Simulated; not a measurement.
Values are calculated unless marked as measured or tabulated.
Ionisation ladder of fermium, from Fm to Fm21+. Each ion is in the ground configuration listed by NIST, and IE = E(next ion) - E(this ion). Code: a radial shooting solver on a logarithmic mesh with Libxc functionals. Model: Dirac Kohn-Sham, PBE, spin-unpolarised, spherical densities, finite nucleus; open shells fill j = l - 1/2 first; Fermi nuclear charge, rms radius 5.89 fm (estimated from 0.836 A^(1/3) + 0.57 fm).

[
 {"species": "Fm", "configuration": "[Rn] 5f12 7s2", "E (hartree)": "-34881.2177", "IE, Delta-SCF (eV)": "6.739", "-e(HOMO) (eV)": "3.909", "HOMO": "5f7/2", "<r> HOMO (bohr)": "1.16", "IE, NIST (eV)": "6.5", "kind": "semi-emp.", "error (eV)": "+0.239"},
 {"species": "Fm+", "configuration": "[Rn] 5f12 7s1", "E (hartree)": "-34880.9701", "IE, Delta-SCF (eV)": "12.611", "-e(HOMO) (eV)": "9.556", "HOMO": "7s1/2", "<r> HOMO (bohr)": "3.50", "IE, NIST (eV)": "12.4", "kind": "semi-emp.", "error (eV)": "+0.211"},
 {"species": "Fm2+", "configuration": "[Rn] 5f12", "E (hartree)": "-34880.5066", "IE, Delta-SCF (eV)": "25.850", "-e(HOMO) (eV)": "18.527", "HOMO": "5f7/2", "<r> HOMO (bohr)": "1.14", "IE, NIST (eV)": "23.2", "kind": "semi-emp.", "error (eV)": "+2.650"},
 {"species": "Fm3+", "configuration": "[Rn] 5f11", "E (hartree)": "-34879.5567", "IE, Delta-SCF (eV)": "41.602", "-e(HOMO) (eV)": "33.467", "HOMO": "5f7/2", "<r> HOMO (bohr)": "1.08", "IE, NIST (eV)": "39.3", "kind": "semi-emp.", "error (eV)": "+2.302"},
 {"species": "Fm4+", "configuration": "[Rn] 5f10", "E (hartree)": "-34878.0278", "IE, Delta-SCF (eV)": "58.765", "-e(HOMO) (eV)": "49.969", "HOMO": "5f7/2", "<r> HOMO (bohr)": "1.04", "IE, NIST (eV)": "55", "kind": "theory", "error (eV)": "+3.765"},
 {"species": "Fm5+", "configuration": "[Rn] 5f9", "E (hartree)": "-34875.8682", "IE, Delta-SCF (eV)": "77.130", "-e(HOMO) (eV)": "67.760", "HOMO": "5f7/2", "<r> HOMO (bohr)": "1.01", "IE, NIST (eV)": "74", "kind": "theory", "error (eV)": "+3.130"},
 {"species": "Fm6+", "configuration": "[Rn] 5f8", "E (hartree)": "-34873.0338", "IE, Delta-SCF (eV)": "96.557", "-e(HOMO) (eV)": "86.675", "HOMO": "5f7/2", "<r> HOMO (bohr)": "0.978", "IE, NIST (eV)": "93", "kind": "theory", "error (eV)": "+3.557"},
 {"species": "Fm7+", "configuration": "[Rn] 5f7", "E (hartree)": "-34869.4854", "IE, Delta-SCF (eV)": "116.95", "-e(HOMO) (eV)": "106.60", "HOMO": "5f7/2", "<r> HOMO (bohr)": "0.953", "IE, NIST (eV)": "120", "kind": "theory", "error (eV)": "-3.1"},
 {"species": "Fm8+", "configuration": "[Rn] 5f6", "E (hartree)": "-34865.1876", "IE, Delta-SCF (eV)": "141.04", "-e(HOMO) (eV)": "127.91", "HOMO": "6p3/2", "<r> HOMO (bohr)": "1.41", "IE, NIST (eV)": "136", "kind": "theory", "error (eV)": "+5.0"},
 {"species": "Fm9+", "configuration": "[Rn] 5f5", "E (hartree)": "-34860.0045", "IE, Delta-SCF (eV)": "163.41", "-e(HOMO) (eV)": "145.69", "HOMO": "6p3/2", "<r> HOMO (bohr)": "1.37", "IE, NIST (eV)": "162", "kind": "theory", "error (eV)": "+1.4"},
 {"species": "Fm10+", "configuration": "[Rn] 5f4", "E (hartree)": "-34853.9994", "IE, Delta-SCF (eV)": "146.21", "-e(HOMO) (eV)": "164.05", "HOMO": "6p3/2", "<r> HOMO (bohr)": "1.34", "IE, NIST (eV)": "185", "kind": "theory", "error (eV)": "-38.8"},
 {"species": "Fm11+", "configuration": "[Hg] 5f7 6p2", "E (hartree)": "-34848.6261", "IE, Delta-SCF (eV)": "189.00", "-e(HOMO) (eV)": "177.49", "HOMO": "5f7/2", "<r> HOMO (bohr)": "0.913", "IE, NIST (eV)": "209", "kind": "theory", "error (eV)": "-20.0"},
 {"species": "Fm12+", "configuration": "[Hg] 5f6 6p2", "E (hartree)": "-34841.6805", "IE, Delta-SCF (eV)": "215.54", "-e(HOMO) (eV)": "203.52", "HOMO": "5f5/2", "<r> HOMO (bohr)": "0.881", "IE, NIST (eV)": "237", "kind": "theory", "error (eV)": "-21.5"},
 {"species": "Fm13+", "configuration": "[Hg] 5f5 6p2", "E (hartree)": "-34833.7597", "IE, Delta-SCF (eV)": "247.97", "-e(HOMO) (eV)": "227.67", "HOMO": "5f5/2", "<r> HOMO (bohr)": "0.864", "IE, NIST (eV)": "257", "kind": "theory", "error (eV)": "-9.0"},
 {"species": "Fm14+", "configuration": "[Hg] 5f5 6p1", "E (hartree)": "-34824.6470", "IE, Delta-SCF (eV)": "267.25", "-e(HOMO) (eV)": "248.92", "HOMO": "5f5/2", "<r> HOMO (bohr)": "0.854", "IE, NIST (eV)": "276", "kind": "theory", "error (eV)": "-8.8"},
 {"species": "Fm15+", "configuration": "[Hg] 5f5", "E (hartree)": "-34814.8259", "IE, Delta-SCF (eV)": "283.41", "-e(HOMO) (eV)": "270.54", "HOMO": "5f5/2", "<r> HOMO (bohr)": "0.845", "IE, NIST (eV)": "300", "kind": "theory", "error (eV)": "-16.6"},
 {"species": "Fm16+", "configuration": "[Hg] 5f4", "E (hartree)": "-34804.4106", "IE, Delta-SCF (eV)": "309.60", "-e(HOMO) (eV)": "296.40", "HOMO": "5f5/2", "<r> HOMO (bohr)": "0.831", "IE, NIST (eV)": "326", "kind": "theory", "error (eV)": "-16.4"},
 {"species": "Fm17+", "configuration": "[Hg] 5f3", "E (hartree)": "-34793.0329", "IE, Delta-SCF (eV)": "336.44", "-e(HOMO) (eV)": "322.92", "HOMO": "5f5/2", "<r> HOMO (bohr)": "0.817", "IE, NIST (eV)": "351", "kind": "theory", "error (eV)": "-14.6"},
 {"species": "Fm18+", "configuration": "[Hg] 5f2", "E (hartree)": "-34780.6689", "IE, Delta-SCF (eV)": "363.90", "-e(HOMO) (eV)": "350.07", "HOMO": "5f5/2", "<r> HOMO (bohr)": "0.804", "IE, NIST (eV)": "377", "kind": "theory", "error (eV)": "-13.1"},
 {"species": "Fm19+", "configuration": "[Hg] 5f1", "E (hartree)": "-34767.2957", "IE, Delta-SCF (eV)": "391.97", "-e(HOMO) (eV)": "377.84", "HOMO": "5f5/2", "<r> HOMO (bohr)": "0.791", "IE, NIST (eV)": "402", "kind": "theory", "error (eV)": "-10.0"},
 {"species": "Fm20+", "configuration": "[Hg]", "E (hartree)": "-34752.8910", "IE, Delta-SCF (eV)": "436.03", "-e(HOMO) (eV)": "424.95", "HOMO": "6s1/2", "<r> HOMO (bohr)": "1.02", "IE, NIST (eV)": "430", "kind": "theory", "error (eV)": "+6.0"},
 {"species": "Fm21+", "configuration": "[Xe] 4f14 5d10 6s1", "E (hartree)": "-34736.8671", "IE, Delta-SCF (eV)": "458.37", "-e(HOMO) (eV)": "447.16", "HOMO": "6s1/2", "<r> HOMO (bohr)": "1.01", "IE, NIST (eV)": "453", "kind": "theory", "error (eV)": "+5.4"}
]

Reference values: NIST Atomic Spectra Database (exp. = measured, semi-emp. = semi-empirical, theory = theoretical value adopted there). The ionisation energy per charge of the ion left behind rises most, in proportion, at Fm2+ ([Rn] 5f12), from 6.305 to 8.617 eV. Against the entries that are not theoretical the mean signed error is +5.7 % and the largest +11.4 %. Spin polarisation and multiplet splitting are left out, so open shells lie too high by an amount that depends on their filling. Where the value falls from one ion to the next, the NIST configurations are not the lowest of this model.

Beside tabulated values, note that spin-unpolarised runs miss the spin-polarisation part of the exchange energy of open shells.

Run times: 23 timed runs behind this took 0.17 to 0.23 s of wall time each (median 0.2 s), on one thread (processor not recorded).
